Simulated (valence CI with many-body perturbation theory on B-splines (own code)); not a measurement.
## Energy levels of Th⁷⁵⁺

Calculated by valence CI with perturbative core correlation (CI+MBPT): five valence electrons over a frozen Dirac-Fock core [Ne], a basis of 9 s, 9 p, 8 d, 6 f, 3 g, 1 h functions for each j, with the one-electron correlation potential Σ1, the two-electron term Σ2, the three-electron term Σ3, Breit, model QED; selected CI, second order for the rest (own B-spline code, finite nucleus).

No measured spectrum was set against this ion. As an estimate, large intervals hold to a few tenths of a per cent, small ones and those within an open d or f shell to about a per cent. Among the levels kept, up to 620 cm⁻¹ of a level comes from second order outside the variational space, and about a tenth of that is noise between levels of different J, which matters for small intervals.

Levels 46 to 53 of 53, with energies above the lowest level, (3s^2 3p1/2^2 3p3/2) J=3/2. "Leading %" is the weight of the configuration and term that name the level; weights of strongly mixed levels are sums over their largest components and can fall short. In the jj column 3d3/2^4 stands for four electrons in 3d with j = 3/2.

| No. | Configuration | Term | J | E (Ry) | Leading % | Second component | g | Leading jj |
| --- | --- | --- | --- | --- | --- | --- | --- | --- |
| 46 | 3s2 3p 3d2 | 4P° | 1/2 | 127.56 | 47 | 27 % 3s2 3p 3d2 4D° | 1.746 | 3s^2 3p1/2 3d3/2 3d5/2 (96 %) |
| 47 | 3s2 3p 3d2 | 2H° | 9/2 | 127.57 | 55 | 31 % 3s2 3p 3d2 2G° | 0.998 | 3s^2 3p1/2 3d3/2 3d5/2 (99 %) |
| 48 | 3s 3p2 3d2 | 4F | 3/2 | 128.56 | 43 | 24 % 3s 3p2 3d2 6G | 0.487 | 3s 3p1/2^2 3d3/2^2 (99 %) |
| 49 | 3s 3p2 3d2 | 4F | 5/2 | 129.55 | 22 | 10 % 3s 3p2 3d2 2F | 1.034 | 3s 3p1/2^2 3d3/2^2 (99 %) |
| 50 | 3s2 3p 3d2 | 4F° | 5/2 | 131.09 | 14 | 14 % 3s2 3p 3d2 4D° | 1.139 | 3s^2 3p1/2 3d3/2 3d5/2 (75 %) |
| 51 | 3s2 3p 3d2 | 2F° | 7/2 | 131.33 | 41 | 24 % 3s2 3p 3d2 2G° | 1.105 | 3s^2 3p1/2 3d3/2 3d5/2 (84 %) |
| 52 | 3s 3p2 3d2 | 4P | 1/2 | 131.58 | 43 | 18 % 3s 3p2 3d2 6D | 2.149 | 3s 3p1/2^2 3d3/2^2 (98 %) |
| 53 | 3s2 3p 3d2 | 2P° | 3/2 | 131.97 | 22 | 18 % 3s2 3p 3d2 4D° | 1.306 | 3s^2 3p1/2 3d3/2 3d5/2 (80 %) |

Cost: the calculation behind this took 3 min (wall time) on one thread of Arm Neoverse V1. The host was shared, so the time is rough.
